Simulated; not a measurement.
Two structures, one formula

Two relaxed structures of C$_{2}$HOSi, doublet (PBE0-D4/def2-TZVP; forces vanish, vibrations not checked).

A:

```tsv
atom	x (Å)	y (Å)	z (Å)
C1	-0.0042	0.6147	-0.2904
Si2	-1.2570	-0.9987	-0.7028
C3	0.0924	-0.4735	0.5132
O4	-0.3707	0.2165	-1.5744
H5	0.0155	1.6848	-0.0917
```

B:

C1  (0.526, -1.039, 0.641)
Si2  (-0.738, -1.816, -0.408)
C3  (-0.073, -0.094, -0.058)
O4  (-0.166, 1.188, -0.342)
H5  (0.483, 1.680, 0.183)
(Å)

Program: an electronic-structure code. Basis: def2-TZVPP. Cores are frozen in the correlated methods; orbitals are unrestricted. B3LYP uses VWN-RPA correlation.

(1) Which structure is lower at CCSD(T), and by how much? (Judge from chemistry; the value comes from the calculation.)

T1 diagnostic: at most 0.029. ⟨S²⟩ of the unrestricted Hartree–Fock references: 0.78 to 0.81 (a pure state has 0.75). The unrestricted reference is spin-contaminated, which hurts MP2 most.

Answers

(1) Computed: A, by 0.281 eV (electronic energy, against the other). By their contacts, A is C₂HOSi ([C]1[CH]2[O][Si]12) and B is C₂HOSi ([OH][C]1[C][Si]1).

All methods give the same order:

```json
{"method": "PBE-D4", "E(B) − E(A) (eV)": "0.210"}
{"method": "r2SCAN-D4", "E(B) − E(A) (eV)": "0.274"}
{"method": "PBE0-D4", "E(B) − E(A) (eV)": "0.204"}
{"method": "B3LYP-D4", "E(B) − E(A) (eV)": "0.238"}
{"method": "wB97M-V", "E(B) − E(A) (eV)": "0.271"}
{"method": "HF", "E(B) − E(A) (eV)": "0.325"}
{"method": "MP2", "E(B) − E(A) (eV)": "0.187"}
{"method": "CCSD", "E(B) − E(A) (eV)": "0.288"}
{"method": "CCSD(T)", "E(B) − E(A) (eV)": "0.281"}
```

Labels in which every atom is bracketed show which atoms are joined, not bond orders.

For scale, one of the runs: CCSD(T)/def2-TZVPP, 149 basis functions, launched by `dft run in.yaml --threads 2 --pin off --events-out ev --progress --plain --max-ram 4352MiB`. The run took 46 s on 2 CPU threads of an Intel Xeon 6975P-C (shared host), with 2.4 GiB of host memory at its peak.
